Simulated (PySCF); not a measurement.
H₆BN, charge +1, doublet, at a GFN2-xTB geometry (a state made from the parent by changing its charge; the spin is typed, not shown lowest). Base run: MP2/def2-SVP in PySCF.

Here is a job for PySCF.
```python
from pyscf import gto, scf, mp

mol = gto.M(
    atom='''
B    -0.851037    0.060965   -0.059266
N     0.704006   -0.076802    0.021988
H    -1.310669   -0.658179   -0.862416
H    -1.210109    1.215258   -0.097623
H    -1.371797    0.056648    1.032333
H     0.958971   -1.043415    0.247455
H     1.138764    0.537814    0.714400
H     1.121981    0.124665   -0.891736
''',
    basis='def2-svp',
    charge=1,
    spin=1,
    verbose=5,
)

mf = scf.UHF(mol)
mf.kernel()

pt = mp.MP2(mf)
pt.kernel()
print('E(MP2) = %.10f' % pt.e_tot)
```

The base run was repeated with changes; each row names its change, and settings that it needs were set with it.

```json
[
 {"change": "base", "ΔE vs base (eV)": "0.00", "SCF-reference <S^2>": "0.763", "SCF cycles": "10"},
 {"change": "charge = 2; multiplicity = 1", "ΔE vs base (eV)": "19.13", "SCF-reference <S^2>": "0.000", "SCF cycles": "9"},
 {"change": "charge = 1; multiplicity = 6", "ΔE vs base (eV)": "24.28", "SCF-reference <S^2>": "8.763", "SCF cycles": "26"},
 {"change": "charge = 2; multiplicity = 3", "ΔE vs base (eV)": "18.76", "SCF-reference <S^2>": "2.015", "SCF cycles": "13"},
 {"change": "charge = 1; multiplicity = 4", "ΔE vs base (eV)": "10.08", "SCF-reference <S^2>": "3.759", "SCF cycles": "16"},
 {"change": "charge = 3; multiplicity = 2", "ΔE vs base (eV)": "46.37", "SCF-reference <S^2>": "0.754", "SCF cycles": "13"},
 {"change": "charge = 0; multiplicity = 1", "ΔE vs base (eV)": "-8.95", "SCF-reference <S^2>": "0.000", "SCF cycles": "9"}
]
```

Open shells are given as the SCF converged; they aren't shown to be the lowest states, and a large step between rows can be another state.

All states are at the same geometry, so the differences are vertical. Another spin state of an ion may lie lower. Anions depend strongly on diffuse functions, and one that lies above the neutral species isn't bound at this level. A row whose <S^2> is well above S(S+1) is a mixture of spin states.
